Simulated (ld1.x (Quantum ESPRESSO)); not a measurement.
# magnesium (Mg): TM semilocal pseudisation with PBE, non-relativistic reference atom.

ld1.x (Quantum ESPRESSO) 7.5 input, shortened:

```
&input
   title='Mg', zed=12., rel=0, dft='PBE', iswitch=3,
   config='[Ne] 3s1 3p0'
 /
 &inputp
   pseudotype=1, tm=.true., lloc=1,
   nlcc=.false.
 /
2
2S  1  0   2.00   0.00  0.75  0.75  0.0
2P  2  1   6.00   0.00  0.65  0.65  0.0
 &test
   configts(1)='2s2 2p6 3s1 3p0'
 /
```

Occupied shells without a wave of their own: 3s. They enter only through the test configuration that unscreens the potential.

All-electron outer shells of the reference configuration (PBE, non-relativistic, ld1.x):

```tsv
shell	level (eV)	outermost node (bohr)	outermost maximum (bohr)
2s	-88.61	0.18	0.55
2p	-55.70	–	0.48
3s	-11.36	0.90	2.38
3p	-7.05	0.94	2.90
```

(1) Estimate the cutoffs (Ry, on a coarse ladder) from which the occupation-weighted sum of valence levels, in a spherical-Bessel basis at the reference potential, stays within 10 and 1 mRy of its value at 400 Ry.

(2) Tests: 2s2 2p6 3s2 3p0; 2s2 2p6 3s0 3p0; 2s2 2p6 3s1.5 3p0; 2s1 2p6 3s2 3p0; 2s2 2p6 3s0 3p2; 2s2 2p6 3s1 3p1; 2s2 2p6 3s0 3p1. Which has the largest error in its energy relative to the reference configuration, and how large is it?

Answers

(1) 300 Ry and over 300 Ry.

(2) 2s1 2p6 3s2 3p0, with +92 meV (all-electron minus pseudo) on +83.21 eV.

The run behind this needed 0.69 s of wall time on one thread (processor not recorded).
